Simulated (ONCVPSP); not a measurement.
**Bk (Z = 97): ONCV pseudisation with revPBE, scalar-relativistic reference atom.**

Input for ONCVPSP 4.0.1:

```
# ATOM AND REFERENCE CONFIGURATION
# atsym  z   nc   nv     iexc    psfile
  Bk 97.00   13    4  -102130      upf
#
#   n    l    f
    1    0    2.00
    2    0    2.00
    2    1    6.00
    3    0    2.00
    3    1    6.00
    3    2   10.00
    4    0    2.00
    4    1    6.00
    4    2   10.00
    4    3   14.00
    5    0    2.00
    5    1    6.00
    5    2   10.00
    5    3    9.00
    6    0    2.00
    6    1    6.00
    7    0    2.00
#
# PSEUDOPOTENTIAL AND OPTIMIZATION
# lmax
    3
#
#   l,   rc,      ep,       ncon, nbas, qcut
    0    2.45    0.00    3    6    4.70
    1    2.10    0.00    4    7    6.70
    2    2.40    0.38    4    9    4.30
    3    1.70    0.00    3    7   12.00
#
# LOCAL POTENTIAL
# lloc, lpopt,  rc(5),   dvloc0
    4    3    1.20    0.00
#
# VANDERBILT-KLEINMAN-BYLANDER PROJECTORs
# l, nproj, debl
    0    2    3.50
    1    2    3.00
    2    1    1.50
    3    2    0.30
#
# MODEL CORE CHARGE
# icmod, fcfact, rcfact
    3    5.75    1.65
#
# LOG DERIVATIVE ANALYSIS
# epsh1, epsh2, depsh
   -4.00    5.00    0.02
#
# OUTPUT GRID
# rlmax, drl
    6.00    0.01
#
# TEST CONFIGURATIONS
# ncnf
    4
# nvcnf
#   n    l    f
    4
    5    3    9.00
    6    0    2.00
    6    1    6.00
    7    0    1.00
#
    4
    5    3    9.00
    6    0    2.00
    6    1    6.00
    7    0    0.00
#
    4
    5    3    8.00
    6    0    2.00
    6    1    6.00
    7    0    0.00
#
    4
    5    3    9.00
    6    0    1.00
    6    1    6.00
    7    0    2.00
#
```

Command:

```bash
oncvpsp.x < Bk.dat > Bk.out
```

The program printed (shortened: citation, most of the input echo, consistency checks and plot data are left out):

```
ONCVPSP  (Optimized Norm-Conservinng Vanderbilt PSeudopotential)
scalar-relativistic version 4.0.1

#   n    l    f        energy (Ha)
    1    0    2.00    -4.8646879E+03
    2    0    2.00    -9.2843689E+02
    2    1    6.00    -7.5477494E+02
    3    0    2.00    -2.3832243E+02
    3    1    6.00    -1.9076682E+02
    3    2   10.00    -1.5315124E+02
    4    0    2.00    -6.2554351E+01
    4    1    6.00    -4.7072883E+01
    4    2   10.00    -3.2756465E+01
    4    3   14.00    -1.8004517E+01
    5    0    2.00    -1.4172079E+01
    5    1    6.00    -9.2720472E+00
    5    2   10.00    -4.4597189E+00
    5    3    9.00    -1.3047299E-01
    6    0    2.00    -2.0002028E+00
    6    1    6.00    -8.7139324E-01
    7    0    2.00    -1.4211053E-01

Reference configufation results
  iterations    33
  all-electron total energy (Ha)   -3.20780589D+04

Begin loop to  construct optimized pseudo wave functions
and semi-local pseudopoentials for all angular momenta

Calculating optimized projector #   1

 for l=   0

    Fraction of norm inside rc  0.985542
    Optimizing pswf for qcut=   4.69 a_B^-1,  ecut=  11.02 Ha
    Residual kinetic energy error=  3.27D-06 Ha

    Energy error per electron        Cutoff
         Ha          eV             Ha
         0.01000     0.27211        2.92
         0.00100     0.02721        4.60
         0.00010     0.00272        8.33
         0.00001     0.00027        9.95

Calculating optimized projector #   2

 for l=   0

    Fraction of norm inside rc  0.109208
    Optimizing pswf for qcut=   4.69 a_B^-1,  ecut=  11.02 Ha
    Residual kinetic energy error=  7.35D-06 Ha

    Energy error per electron        Cutoff
         Ha          eV             Ha
         0.01000     0.27211        2.41
         0.00100     0.02721        6.24
         0.00010     0.00272        8.86
         0.00001     0.00027       11.29

   Wellstate for l =  1  n =  8
     eigenvalue =   2.1286
     asymptotic potential =   2.6286
     half-point radius =  3.6523

Calculating optimized projector #   1

 for l=   1

    Fraction of norm inside rc  0.792931
    Optimizing pswf for qcut=   6.70 a_B^-1,  ecut=  22.43 Ha
    Residual kinetic energy error=  6.40D-07 Ha

    Energy error per electron        Cutoff
         Ha          eV             Ha
         0.01000     0.27211       10.57
         0.00100     0.02721       14.74
         0.00010     0.00272       17.73
         0.00001     0.00027       19.84

Calculating optimized projector #   2

 for l=   1

    Fraction of norm inside rc  0.134604
    Optimizing pswf for qcut=   6.70 a_B^-1,  ecut=  22.43 Ha
    Residual kinetic energy error=  1.07D-05 Ha

    Energy error per electron        Cutoff
         Ha          eV             Ha
         0.01000     0.27211       12.36
         0.00100     0.02721       16.94
         0.00010     0.00272       19.91
         0.00001     0.00027       23.49

WARNING wellstate: moderately localized bound state found for n= 6 l=  2
WARNING scattering state with energy  0.05000000
WARNING will be used for the first projector

   Wellstate for l =  2  n =  6
     eigenvalue =   0.0500
     asymptotic potential =   0.5500
     half-point radius =  4.0291

Calculating optimized projector #   1

 for l=   2

    Fraction of norm inside rc  0.490553
    Optimizing pswf for qcut=   4.30 a_B^-1,  ecut=   9.26 Ha
    Residual kinetic energy error=  1.04D-05 Ha

    Energy error per electron        Cutoff
         Ha          eV             Ha
         0.01000     0.27211        4.40
         0.00100     0.02721        6.01
         0.00010     0.00272        7.24
         0.00001     0.00027       10.21

   Wellstate for l =  3  n =  6
     eigenvalue =   0.1695
     asymptotic potential =   0.6695
     half-point radius = 13.9650

Calculating optimized projector #   1

 for l=   3

    Fraction of norm inside rc  0.822542
    Optimizing pswf for qcut=  12.01 a_B^-1,  ecut=  72.07 Ha
    Residual kinetic energy error=  2.10D-07 Ha

    Energy error per electron        Cutoff
         Ha          eV             Ha
         0.01000     0.27211       40.71
         0.00100     0.02721       48.14
         0.00010     0.00272       54.63
         0.00001     0.00027       59.97

Calculating optimized projector #   2

 for l=   3

    Fraction of norm inside rc  0.007170
    Optimizing pswf for qcut=  12.01 a_B^-1,  ecut=  72.07 Ha
    Residual kinetic energy error=  6.21D-11 Ha

    Energy error per electron        Cutoff
         Ha          eV             Ha
         0.01000     0.27211       20.13
         0.00100     0.02721       32.09
         0.00010     0.00272       41.52
         0.00001     0.00027       49.03

Construct Vanderbilt / Kleinmman-Bylander projectors

B matrix Hermiticity error, ll=   0
   1   2    1.9322E-04

  Orthonormal projector coefficients  1.0383E+01  1.3744E+00

B matrix Hermiticity error, ll=   1
   1   2   -3.9185E-04

  Orthonormal projector coefficients  1.0512E+01  1.3555E+00

B matrix Hermiticity error, ll=   3
   1   2    1.3890E-05

  Orthonormal projector coefficients -4.7866E+00 -1.1191E+00

Model core correction analysis
  based on d2Exc/dn_idn_j

d2excae - all-electron derivatives

   -1.492915D-02   -1.481472D-02   -1.117836D-02   -2.065539D-03
   -1.481454D-02   -2.205185D-02   -1.715940D-02   -1.055841D-03
   -1.117815D-02   -1.715934D-02   -1.981063D-02   -2.979576D-03
   -2.064994D-03   -1.055521D-03   -2.978310D-03   -2.717859D-02

d2excps - pseudofunction derivatives with no core correction

   -2.611771D-02   -2.295431D-02   -1.465909D-02   -2.521394D-03
   -2.295293D-02   -3.326990D-02   -1.589848D-02   -2.179220D-03
   -1.465898D-02   -1.589843D-02   -2.032866D-02   -2.957166D-03
   -2.520868D-03   -2.179136D-03   -2.955891D-03   -2.727775D-02

rms 2nd derivative error    5.087643E-03

rmatch, rhocmatch    0.9920   13.6224

Teter function model core charge with specified parameters

d2excps - pseudofunction derivatives with core correction

   -1.331246D-02   -1.213844D-02   -9.533530D-03   -1.965081D-03
   -1.213845D-02   -1.278784D-02   -1.039260D-02   -8.906161D-04
   -9.533447D-03   -1.039251D-02   -1.522387D-02   -2.863085D-03
   -1.964544D-03   -8.903019D-04   -2.861811D-03   -2.706681D-02

rms 2nd derivative error    3.715696E-03

Pseudoatom total energy -111.981184

Diagnostic tests using Vanderbilt-Kleinman-Bylander pseudopotentials
  1 or more projectors used as specified by nproj input data

   l    rcore       rmatch      e in        delta e   norm test  slope test

   0   2.4625447   2.5373129  -2.0002028   0.0000025   1.0001248   1.0001104
   0   2.4625447   2.5373129  -0.1421105   0.0000040   1.0000334   0.9999811

   1   2.1078351   2.1718335  -0.8713932  -0.0000027   1.0000908   1.0000991
   1   2.1078351   2.1718335   2.1286068   0.0000481   1.0003297   1.0003297

   2   2.4043196   2.4773200   0.0500000   0.0000012   1.0000008   1.0000008

   3   1.7096504   1.7615590  -0.1304730  -0.0000056   1.0002237   1.0002166
   3   1.7096504   1.7615590   0.1695270  -0.0000063   1.0003301   1.0003301

 Testing for bound ghosts
   n   l    E NL Schr. Eq   E Basis Diag.   E Cutoff

   1   0       -2.000200       -2.000109     21.44
       0                       -1.040940     21.44  WARNING - GHOST(-)
   2   0       -0.142107       -0.129266     21.44

   2   1       -0.871396       -0.871369     50.21

   3   2       -0.031016       -0.015807     59.45

   4   3       -0.130479       -0.129327    101.50

 Testing for highly-localized positive-energy ghosts
       l    <radius>/rc     E Basis Diag.   E Cutoff

       1        0.590128        4.540687     50.21  WARNING - GHOST(+)

Test configuration 0

   n   l     f        eae           eps        diff
   1   0  2.0000-4864.68786956
   2   0  2.0000 -928.43689219
   2   1  6.0000 -754.77493916
   3   0  2.0000 -238.32242989
   3   1  6.0000 -190.76681837
   3   2 10.0000 -153.15123965
   4   0  2.0000  -62.55435063
   4   1  6.0000  -47.07288299
   4   2 10.0000  -32.75646489
   4   3 14.0000  -18.00451744
   5   0  2.0000  -14.17207870
   5   1  6.0000   -9.27204720
   5   2 10.0000   -4.45971889
   5   3  9.0000   -0.13047299   -0.13047863   -5.64D-06
   6   0  2.0000   -2.00020280   -2.00020026    2.54D-06
   6   1  6.0000   -0.87139324   -0.87139595   -2.71D-06
   7   0  2.0000   -0.14211053   -0.14210655    3.98D-06

    Total energies and differences
      AE_ref= -3.20780589D+04  AE_tst= -3.20780589D+04  dif=  0.00D+00
      PS_ref= -1.11981184D+02  PS_tst= -1.11981184D+02  dif= -1.56D-12
      PSP excitation error=  1.56D-12

Test configuration 1

   n   l     f        eae           eps        diff
   1   0  2.0000-4864.92643178
   2   0  2.0000 -928.67449430
   2   1  6.0000 -755.01256337
   3   0  2.0000 -238.55918606
   3   1  6.0000 -191.00357087
   3   2 10.0000 -153.38801628
   4   0  2.0000  -62.79123179
   4   1  6.0000  -47.30978224
   4   2 10.0000  -32.99335431
   4   3 14.0000  -18.24131837
   5   0  2.0000  -14.40905328
   5   1  6.0000   -9.50923360
   5   2 10.0000   -4.69730792
   5   3  9.0000   -0.36879273   -0.36909874   -3.06D-04
   6   0  2.0000   -2.24047561   -2.24021862    2.57D-04
   6   1  6.0000   -1.11148003   -1.11118497    2.95D-04
   7   0  1.0000   -0.33458877   -0.33468630   -9.75D-05

    Total energies and differences
      AE_ref= -3.20780589D+04  AE_tst= -3.20778230D+04  dif=  2.36D-01
      PS_ref= -1.11981184D+02  PS_tst= -1.11745018D+02  dif=  2.36D-01
      PSP excitation error= -2.12D-04

Test configuration 2

   n   l     f        eae           eps        diff
   1   0  2.0000-4865.20396604
   2   0  2.0000 -928.95056799
   2   1  6.0000 -755.28866164
   3   0  2.0000 -238.83402447
   3   1  6.0000 -191.27840173
   3   2 10.0000 -153.66288261
   4   0  2.0000  -63.06623153
   4   1  6.0000  -47.58480061
   4   2 10.0000  -33.26835407
   4   3 14.0000  -18.51619156
   5   0  2.0000  -14.68410318
   5   1  6.0000   -9.78454124
   5   2 10.0000   -4.97309129
   5   3  9.0000   -0.64462945   -0.64571500   -1.09D-03
   6   0  2.0000   -2.51900579   -2.51889092    1.15D-04
   6   1  6.0000   -1.38770737   -1.38718378    5.24D-04

    Total energies and differences
      AE_ref= -3.20780589D+04  AE_tst= -3.20773805D+04  dif=  6.78D-01
      PS_ref= -1.11981184D+02  PS_tst= -1.11301966D+02  dif=  6.79D-01
      PSP excitation error= -8.07D-04

Test configuration 3

psatom: WARNING lschvkbb convergence error n,l,iter=   4   3   5
ea(ii),et,emin,emax -1.569100E-01 -1.726010E-01 -1.726010E-01 -1.726010E-01
run_config: WARNING for fully non-local PS atom, stg. 1
 WARNING no output for configuration 4

Test configuration 4

   n   l     f        eae           eps        diff
   1   0  2.0000-4865.14727486
   2   0  2.0000 -928.88344034
   2   1  6.0000 -755.22169250
   3   0  2.0000 -238.75920944
   3   1  6.0000 -191.20355368
   3   2 10.0000 -153.58815884
   4   0  2.0000  -62.99258980
   4   1  6.0000  -47.51125357
   4   2 10.0000  -33.19464145
   4   3 14.0000  -18.44167882
   5   0  2.0000  -14.60995771
   5   1  6.0000   -9.71130441
   5   2 10.0000   -4.89932768
   5   3  9.0000   -0.55034254   -0.56319700   -1.29D-02
   6   0  1.0000   -2.41834005   -2.43692992   -1.86D-02
   6   1  6.0000   -1.26061708   -1.26141174   -7.95D-04
   7   0  2.0000   -0.38919563   -0.38941575   -2.20D-04

    Total energies and differences
      AE_ref= -3.20780589D+04  AE_tst= -3.20758584D+04  dif=  2.20D+00
      PS_ref= -1.11981184D+02  PS_tst= -1.09769643D+02  dif=  2.21D+00
      PSP excitation error= -1.10D-02
```

Note: ghosts flagged at negative energy: s at -28.3 eV; GHOST(+) flagged for p at 123.6 eV. A true bound ghost makes a file unfit for plane-wave use.

The run took about 5.9 s on one core of a shared server CPU.
